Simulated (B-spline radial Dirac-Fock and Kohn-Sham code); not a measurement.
Isotope-shift constants of the inner levels of Rn

System: the Rn atom, [Xe] 4f14 5d10 6s2 6p6.

Input file task.json (cfg lists n, l and occupation; rrms is the nuclear radius in fm):

```json
{"items": [{
  "Z": 86,
  "q": 0,
  "cfg": [[1, 0, 2], [2, 0, 2], [2, 1, 6], [3, 0, 2], [3, 1, 6], [3, 2, 10], [4, 0, 2], [4, 1, 6], [4, 2, 10], [4, 3, 14], [5, 0, 2], [5, 1, 6], [5, 2, 10], [6, 0, 2], [6, 1, 6]],
  "A": 222,
  "rrms": 5.6915,
  "do": "isoshift",
  "isotopes": [[202, 201.993263982, 5.5521], [204, 203.991443729, 5.5568], [205, 204.991723228, 5.5569], [206, 205.990195409, 5.564], [207, 206.990730224, 5.5652], [208, 207.989634513, 5.5725], [209, 208.990401389, 5.5743], [210, 209.989688862, 5.5813], [211, 210.990600767, 5.585], [212, 211.990703946, 5.5915], [218, 218.005601123, 5.654], [219, 219.009478683, 5.6648], [220, 220.011392443, 5.6731], [221, 221.015535637, 5.6834], [222, 222.017576017, 5.6915]]
}]}
```

Command: `python xray2_run.py task.json out`

Calculated with a B-spline atomic structure program, using first-order field-shift and mass-shift constants from Dirac-Fock ground and hole states with a Fermi nucleus; the mass shift has no relativistic recoil terms. A binding energy shifts by δE = F·δ⟨r²⟩ + (K_N + K_S)·δ(1/M); F is taken for a change of radius at fixed skin thickness and so holds the higher radial moments.

```csv
level,F (meV/fm²)
K (1s),-2393
L1 (2s),-380.3
L2 (2p1/2),-16.88
L3 (2p3/2),14.02
M1 (3s),-88.58
M2 (3p1/2),-4.182
M3 (3p3/2),4.182
M4 (3d3/2),3.922
M5 (3d5/2),3.679
```

The mass shift is not given and not included below: at this Z its relativistic corrections are large. It matters little for K lines but can be comparable with the field shift of L lines.

Field shifts alone in meV from A = 222 (mass 222.0176 u, rms radius 5.6915 fm); radii from Angeli and Marinova (2013).

| A | mass (u) | radius (fm) | Kα1 | Kα2 | Kβ1 | Lα1 |
| --- | --- | --- | --- | --- | --- | --- |
| 202 | 201.9933 | 5.5521 | +3772.4 | +3724.0 | +3757.0 | -16.2 |
| 204 | 203.9914 | 5.5568 | +3646.7 | +3599.9 | +3631.8 | -15.7 |
| 205 | 204.9917 | 5.5569 | +3644.0 | +3597.3 | +3629.1 | -15.7 |
| 206 | 205.9902 | 5.564 | +3454.0 | +3409.7 | +3439.9 | -14.8 |
| 209 | 208.9904 | 5.5743 | +3177.9 | +3137.1 | +3164.9 | -13.6 |
| 210 | 209.9897 | 5.5813 | +2989.9 | +2951.5 | +2977.7 | -12.8 |
| 211 | 210.9906 | 5.585 | +2890.5 | +2853.4 | +2878.7 | -12.4 |
| 218 | 218.0056 | 5.654 | +1024.0 | +1010.9 | +1019.8 | -4.4 |
| 219 | 219.0095 | 5.6648 | ? | ? | ? | ? |
| 221 | 221.0155 | 5.6834 | +221.8 | +218.9 | +220.9 | -1.0 |

Question: What are the shifts for A = 219?

Answer: Kα1 +729.8 meV; Kα2 +720.4 meV; Kβ1 +726.8 meV; Lα1 -3.1 meV.
